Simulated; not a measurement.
Compare A (`C=CB(C)N`) with its isomer B (`BNCC=C`).

Computed with an electronic-structure code on PBE0-D4/def2-TZVP structures; ΔE is electronic, products minus reactants. CBS: MP2 limit from def2 TZ/QZ plus the TZ coupled-cluster correction, frozen cores. Functionals use def2-TZVPP. B3LYP here is the variant with VWN-RPA as its local correlation; programs differ in this. Each species was taken in one conformer, which may not be the lowest.

(1) Which isomer does CCSD(T)/CBS put lower? Give the gap. (An estimate is asked.)

(2) Give E(B) − E(A) in kcal/mol with B3LYP, PBE-D4, CCSD(T)/def2-SVP, HF/def2-TZVPP, B3LYP-D4, CCSD(T)/def2-TZVPP, CCSD/def2-TZVPP. (Best estimate.)

(3) Does the order hold for the free energy at 298.15 K (harmonic terms from PBE0-D4)? (Estimate.)

Largest T1 diagnostic: 0.012.

Results:

(1) The program gave: A, by 27.1 kcal/mol.

(2) The program gave: B3LYP 26.3, PBE-D4 27.0, CCSD(T)/def2-SVP 23.3, HF/def2-TZVPP 25.2, B3LYP-D4 26.6, CCSD(T)/def2-TZVPP 26.5, CCSD/def2-TZVPP 26.5. None reverses the order clearly.

(3) The program gave: Yes: G(B) − G(A) = +26.9 kcal/mol, for one conformer each.

At CCSD(T), def2-SVP lies −3.7 kcal/mol from the extrapolated value and def2-TZVPP −0.6 kcal/mol. Leaving LDA and LC-ωPBE aside and taking each functional with its dispersion term where it has one, the values, not all of them listed here, spread over 3.7 kcal/mol, from ωB97X-V to B97M-V.

Wall times of runs on species here (13 atoms): LC-wPBE/def2-TZVPP single point (2 runs), 2.5 s each; B3LYP-D4/def2-TZVPP single point (2 runs), 4.5 to 4.6 s each; B97M-V/def2-TZVPP single point (2 runs), 8.5 to 9.5 s each; CCSD(T)/def2-TZVPP single point (2 runs), 2.8 min each. They ran on 4 threads of Arm Neoverse V1. The hosts were shared, and the program was a development build.
